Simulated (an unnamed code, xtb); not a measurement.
## Two structures of CH7GaMgSi

We compare I, a singlet given by its coordinates, with II, `[CH3][GaH][SiH2][MgH]`, a singlet. Both are isolated molecules in the gas phase, relaxed with PBE0-D3(BJ)/def2-SVP; the shapes shown needn't be the lowest conformers.

I (Å):

```yaml
atoms:
  - { symbol: C, position_ang: [-0.4345, -1.8540, 1.7853] }
  - { symbol: Ga, position_ang: [-1.3579, -2.6953, -3.0574] }
  - { symbol: Mg, position_ang: [-0.8120, -2.2093, -0.2477] }
  - { symbol: Si, position_ang: [1.3532, -2.0201, 2.2672] }
  - { symbol: H, position_ang: [1.8636, -3.3977, 1.9508] }
  - { symbol: H, position_ang: [2.2065, -1.0637, 1.4828] }
  - { symbol: H, position_ang: [1.6560, -1.7740, 3.7179] }
  - { symbol: H, position_ang: [-0.7822, -0.8352, 2.0371] }
  - { symbol: H, position_ang: [-1.0372, -2.5598, 2.3858] }
  - { symbol: H, position_ang: [-1.3105, -3.6044, -1.4236] }
  - { symbol: H, position_ang: [-0.8704, -1.3037, -1.9073] }
```

Close contacts (Å): C1–Mg3 2.10, C1–Si4 1.86, Ga2–Mg3 2.90, C1–H8 1.11, C1–H9 1.11, Ga2–H10 1.87, Ga2–H11 1.87, Mg3–H10 1.89, Mg3–H11 1.89, Si4–H5 1.50, Si4–H6 1.50, Si4–H7 1.50.

II (Å):

```yaml
atoms:
  - { symbol: C, position_ang: [2.7072, 0.8879, -0.1648] }
  - { symbol: Ga, position_ang: [1.1904, 0.8932, 1.0991] }
  - { symbol: Mg, position_ang: [-1.2587, -2.4684, 1.1306] }
  - { symbol: Si, position_ang: [0.5276, -1.0426, 2.3365] }
  - { symbol: H, position_ang: [3.2512, -0.0669, -0.1829] }
  - { symbol: H, position_ang: [3.4147, 1.6894, 0.1048] }
  - { symbol: H, position_ang: [2.3484, 1.1117, -1.1832] }
  - { symbol: H, position_ang: [0.3197, 2.2114, 1.1948] }
  - { symbol: H, position_ang: [-0.0333, -0.6374, 3.6736] }
  - { symbol: H, position_ang: [1.7210, -1.9149, 2.6236] }
  - { symbol: H, position_ang: [-2.4344, -3.4019, 0.3203] }
```

Which of the two would you expect CCSD(T)/def2-SVP + ΔMP2/def2-TZVPP electronic energies to favour?

Not settled: CCSD(T)/def2-SVP + ΔMP2/def2-TZVPP gives E(II) − E(I) = +9.9 kJ/mol, but this leans on the basis-set step: CCSD(T) alone gives −0.1 kJ/mol.

Level by level:

```tsv
level	geometry	E(II) − E(I) (kJ/mol)	departure from the last row (kJ/mol)	job, with rough time for the two
PBE0-D3(BJ)/def2-SVP	PBE0-D3(BJ)/def2-SVP	−7.8	−17.7	optimisation, 63 s
HF/def2-SVP	PBE0-D3(BJ)/def2-SVP	−2.0	−11.9	part of the CCSD(T) run
MP2/def2-SVP	PBE0-D3(BJ)/def2-SVP	−9.0	−18.8	part of the CCSD(T) run
CCSD(T)/def2-SVP	PBE0-D3(BJ)/def2-SVP	−0.1	−10.0	single point
CCSD(T)/def2-SVP + ΔMP2/def2-TZVPP	PBE0-D3(BJ)/def2-SVP	+9.9		single point, 55 s
```

PBE0-D3(BJ)/def2-SVP, MP2/def2-SVP put the two in the other order. HF/def2-SVP, CCSD(T)/def2-SVP find them nearly level. The largest departure from CCSD(T)/def2-SVP + ΔMP2/def2-TZVPP is that of MP2/def2-SVP, 18.8 kJ/mol. Levels run at GFN2-xTB geometries aren't shown. The last row adds to CCSD(T) the change of the MP2 difference between the two basis sets, here +10.0 kJ/mol.

With harmonic frequencies from PBE0-D3(BJ)/def2-SVP (ideal gas, rigid rotor, one conformer each, 298.15 K, 1 atm): on the last row, ΔE + ΔZPE = +14.2 kJ/mol. A mode under 50 cm⁻¹ makes harmonic enthalpies and free energies unreliable, so none is given.

The correlated steps freeze 16 core orbitals; the filled d shell of Ga is correlated; the last core shell of Mg is correlated, in a basis made for valence electrons. Codes used: unnamed code; the last row on 2 threads of Arm Neoverse V1 on a shared host.

Hardware: 12 timed runs behind this (inputs of 11 atoms), on 2 threads of Arm Neoverse V1. The machines were shared, and the unnamed code was a development build.
